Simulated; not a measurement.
All-electron atom: Am in [Rn] 5f7 7s2.

Method: Dirac Kohn-Sham, PBE, spin-unpolarised, spherical densities, finite nucleus; open shells are shared between the two j in proportion to 2j + 1; Fermi nuclear charge, rms radius 5.9048 fm; computed with a radial shooting solver on a logarithmic mesh with Libxc functionals.

Energy parts (eV):
part                       energy
total                  -829839.59
kinetic                1032932.17
electron-nucleus      -2157237.04
Hartree                 308292.79
exchange-correlation    -13827.52

Orbitals (lengths in bohr, moments of r in powers of bohr; r(max) is where P^2 peaks):
\begin{tabular}{lrrrrrr}
orbital & occ. & eigenvalue (eV) & <1/r> & r(max) & <r^2> & small-component weight \\ \hline
1s1/2 & 2 & -125077.2 & 129.8 & 0.007664 & 0.0002391 & 1.37e-01 \\
2s1/2 & 2 & -23648.47 & 33.07 & 0.04622 & 0.003502 & 3.26e-02 \\
2p1/2 & 2 & -22857.87 & 33.07 & 0.03266 & 0.002392 & 3.28e-02 \\
2p3/2 & 4 & -18363.77 & 23.65 & 0.04199 & 0.003553 & 2.73e-02 \\
3s1/2 & 2 & -6030.338 & 11.99 & 0.1307 & 0.02267 & 1.12e-02 \\
3p1/2 & 2 & -5663.523 & 11.91 & 0.1206 & 0.02027 & 1.12e-02 \\
3p3/2 & 4 & -4619.327 & 9.417 & 0.1391 & 0.02635 & 9.60e-03 \\
3d3/2 & 4 & -4034.038 & 9.321 & 0.1067 & 0.01969 & 9.50e-03 \\
3d5/2 & 6 & -3826.004 & 8.834 & 0.1115 & 0.02130 & 9.10e-03 \\
4s1/2 & 2 & -1564.054 & 5.146 & 0.2903 & 0.1044 & 4.13e-03 \\
4p1/2 & 2 & -1395.768 & 5.040 & 0.2858 & 0.1036 & 4.03e-03 \\
4p3/2 & 4 & -1119.136 & 4.184 & 0.3212 & 0.1303 & 3.41e-03 \\
4d3/2 & 4 & -850.3083 & 4.007 & 0.3084 & 0.1286 & 3.20e-03 \\
4d5/2 & 6 & -799.9568 & 3.836 & 0.3184 & 0.1370 & 3.05e-03 \\
4f5/2 & 6 & -446.1344 & 3.581 & 0.2688 & 0.1282 & 2.71e-03 \\
4f7/2 & 8 & -432.6512 & 3.517 & 0.2732 & 0.1322 & 2.65e-03 \\
5s1/2 & 2 & -350.6866 & 2.306 & 0.5981 & 0.4398 & 1.37e-03 \\
5p1/2 & 2 & -283.5243 & 2.196 & 0.6131 & 0.4739 & 1.27e-03 \\
5p3/2 & 4 & -215.5407 & 1.874 & 0.6854 & 0.5968 & 1.05e-03 \\
5d3/2 & 4 & -116.7404 & 1.652 & 0.7345 & 0.7436 & 8.49e-04 \\
5d5/2 & 6 & -106.6141 & 1.586 & 0.7578 & 0.7961 & 8.00e-04 \\
6s1/2 & 2 & -50.4296 & 0.9625 & 1.268 & 2.161 & 3.28e-04 \\
6p1/2 & 2 & -30.9722 & 0.8489 & 1.382 & 2.736 & 2.59e-04 \\
6p3/2 & 4 & -20.3976 & 0.7074 & 1.589 & 3.766 & 1.88e-04 \\
7s1/2 & 2 & -3.8882 & 0.3066 & 3.442 & 18.95 & 3.37e-05 \\
5f5/2 & 3 & -3.1169 & 1.025 & 0.9482 & 2.300 & 3.66e-04 \\
5f7/2 & 4 & -1.9641 & 0.9869 & 0.9684 & 2.598 & 3.43e-04 \\
\end{tabular}

The highest occupied level is 5f7/2 at -1.964 eV. The electron density at the nucleus is 7.883e+06 e/bohr^3.

Time and hardware: the run behind this needed 0.45 s on one thread (processor not recorded).
